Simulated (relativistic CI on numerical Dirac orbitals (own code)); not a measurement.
Radial Dirac CI calculation of Ga¹¹⁺.

Command:

```sh
python run_levels.py task.json out
```

Input:

```
atom Ga  Z=31  charge=11  electrons=20
nucleus A=69  rms_radius_fm=3.9973
hamiltonian dirac-coulomb  breit=on  qed=on  c_scale=1
orbitals kli  potential=per-configuration
slater_scale 0.6
correlation none
mixing on
grid step=0.0125 r_max=6.02
scf mixing=0.4 start=green max_iterations=150 tolerance=2e-08 node_fill=0.05
configurations
  [Ar] 3d2
  [Ne] 3s2 3p5 3d3
  [Ne] 3s 3p6 3d3
end
```

Output:

```
SCF 1: [Ar] 3d2
 iter      energy (Ha)   residual   last orbital (Ha)
    1     -1869.689687   3.14e+00    -20.31798
    2     -1886.711546   1.64e+00    -15.58606
    3     -1892.787278   8.33e-02    -11.57414
    4     -1892.807609   4.30e-02    -11.75710
    5     -1892.811409   2.66e-03    -11.64224
    6     -1892.811416   6.49e-04    -11.63480
    7     -1892.811413   1.39e-05    -11.63233
    8     -1892.811414   6.74e-07    -11.63234
    9     -1892.811414   6.28e-07    -11.63234
   10     -1892.811414   1.36e-09    -11.63234
SCF 2: [Ne] 3s2 3p5 3d3
 iter      energy (Ha)   residual   last orbital (Ha)
    1     -1865.807347   3.17e+00    -20.31798
    2     -1883.521364   1.65e+00    -15.51139
    3     -1889.736793   9.12e-02    -11.48064
    4     -1889.762483   4.96e-02    -11.68876
    5     -1889.767370   3.98e-03    -11.56415
    6     -1889.767398   8.19e-04    -11.55304
    7     -1889.767393   4.40e-05    -11.54984
    8     -1889.767395   7.57e-07    -11.55000
    9     -1889.767395   3.48e-07    -11.55000
   10     -1889.767395   1.40e-09    -11.55000
SCF 3: [Ne] 3s 3p6 3d3
 iter      energy (Ha)   residual   last orbital (Ha)
    1     -1863.052219   3.19e+00    -20.31798
    2     -1881.222114   1.65e+00    -15.50302
    3     -1887.523805   9.01e-02    -11.50657
    4     -1887.552979   4.44e-02    -11.70083
    5     -1887.556470   2.83e-03    -11.58257
    6     -1887.556471   9.17e-04    -11.57546
    7     -1887.556462   2.28e-05    -11.57207
    8     -1887.556463   2.07e-06    -11.57206
    9     -1887.556463   8.62e-07    -11.57206
   10     -1887.556463   9.67e-10    -11.57205
orbital energies (Ha): 2s -59.1108  2p1/2 -53.8084  2p3/2 -52.7911  3s -16.4855  3p1/2 -14.7205  3p3/2 -14.5475  3d3/2 -11.6630  3d5/2 -11.6323
configuration averages (Ha): Dirac-Coulomb, Breit, QED
  3s2 3p6 3d2                  -1892.811414    0.850381    0.574298
  3s2 3p5 3d3                  -1889.767395    0.843998    0.574196
  3s 3p6 3d3                   -1887.556463    0.845264    0.569281
levels: no., configuration, term, J, E (cm-1), weight
   1 3s2 3p6 3d2            3F   2                0.0  0.97
   2 3s2 3p6 3d2            3F   3             4077.6  1.00
   3 3s2 3p6 3d2            3F   4             8408.9  0.99
   4 3s2 3p6 3d2            1D   2            20753.7  0.70
   5 3s2 3p6 3d2            3P   0            22295.8  0.99
   6 3s2 3p6 3d2            3P   1            24110.2  1.00
   7 3s2 3p6 3d2            3P   2            28306.7  0.73
   8 3s2 3p6 3d2            1G   4            32289.2  0.99
   9 3s2 3p6 3d2            1S   0            74119.6  0.99
  10 3s2 3p5 3d3            5D*  2           602610.0  0.64
  11 3s2 3p5 3d3            5D*  3           602906.0  0.56
  12 3s2 3p5 3d3            5D*  1           603405.4  0.81
  13 3s2 3p5 3d3            5S*  2           603575.4  0.92
  14 3s2 3p5 3d3            5D*  0           604407.0  0.99
lowest total energy -1891.471527 Ha
end: converged
```

Against the reference input this run has: end of the grid at 6.02 bohr, Slater scale 0.6. The reference run ends at -1891.512934 Ha with Breit and QED terms.

Run time about 0.19 s of CPU on one thread of Neoverse-N1 (shared host).
